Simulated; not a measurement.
Reactions of `F[SiH2]N[SiH2][SiH3]`.

Calculated with an electronic-structure code (gas phase, PBE0-D4/def2-TZVP geometries, no zero-point term in ΔE). CCSD(T)/CBS adds triple-zeta CCSD(T) − MP2 to the extrapolated MP2 energy (def2 sets, frozen cores). This one scheme is used for every species. Functionals use def2-TZVPP. For Ge, Se outer-core shells are correlated without core-valence functions, which leaves a few kJ/mol of doubt a bond. Scalar relativity is left out up to krypton. One conformer a species, not always the lowest.

```tsv
reaction	ωB97X-V (kJ/mol)
`F[SiH2]N[SiH2][SiH3]` + `OC(O)[SiH3]` → `OC(O)[SiH2][SiH3]` + `F[SiH2]N[SiH3]`	-5
`F[SiH2]N[SiH2][SiH3]` + `[SH][GeH3]` → `[SiH3][SiH2][S][GeH3]` + `N[SiH2]F`	-15
`F[SiH2]N[SiH2][SiH3]` + `CN[SiH2]F` → `CN([SiH2]F)[SiH2]F` + `N[SiH2][SiH3]`	9
`F[SiH2]N[SiH2][SiH3]` + `[NH2][AlH2]` → `[AlH2][NH][SiH3]` + `F[SiH2]N[SiH3]`	-52
`F[SiH2]N[SiH2][SiH3]` + H₂Se → `[SiH3][SiH2][SeH]` + `N[SiH2]F`	-14
`F[SiH2]N[SiH2][SiH3]` + `B[SiH2]O` → `B[SiH2]O[SiH2]F` + `N[SiH2][SiH3]`	-51
`F[SiH2]N[SiH2][SiH3]` + `C=C([SiH3])[SiH3]` → `[SiH3]C=C([SiH3])[SiH3]` + `F[SiH2]N[SiH3]`	12
`F[SiH2]N[SiH2][SiH3]` → `N[SiH](F)[SiH2][SiH3]`	46
`F[SiH2]N[SiH2][SiH3]` + `N[SiH2]CF` → `N[SiH2][SiH2][SiH3]` + `FCN[SiH2]F`	60
`F[SiH2]N[SiH2][SiH3]` + CH₃NH₂ → `CN[SiH2][SiH3]` + `N[SiH2]F`	7
```

**Question.** Give the CCSD(T)/CBS values in the same order. (An estimate is asked.)

**Answer.** The calculation gave: -5, -18, 9, -55, -17, -51, 9, 50, 67, 9 kJ/mol.

Largest T1 diagnostic: 0.013, for `N[SiH](F)[SiH2][SiH3]`.

Wall times of runs on species here (3 to 15 atoms): PBE0-D4/def2-TZVPP single point (24 runs), 0.56 to 11 s each on 2 to 4 threads, plus one NVIDIA H100 GPU for 2 of the runs; PBE0-D4/def2-TZVP vibrational analysis (13 runs), 4.5 s to 3.2 min each on 2 to 4 threads, plus one NVIDIA H100 GPU for one of the runs. They ran on various AMD EPYC, Arm Neoverse and Intel Xeon processors (where recorded). Some hosts and some GPUs were shared, so the times are rough. The program was a development build.
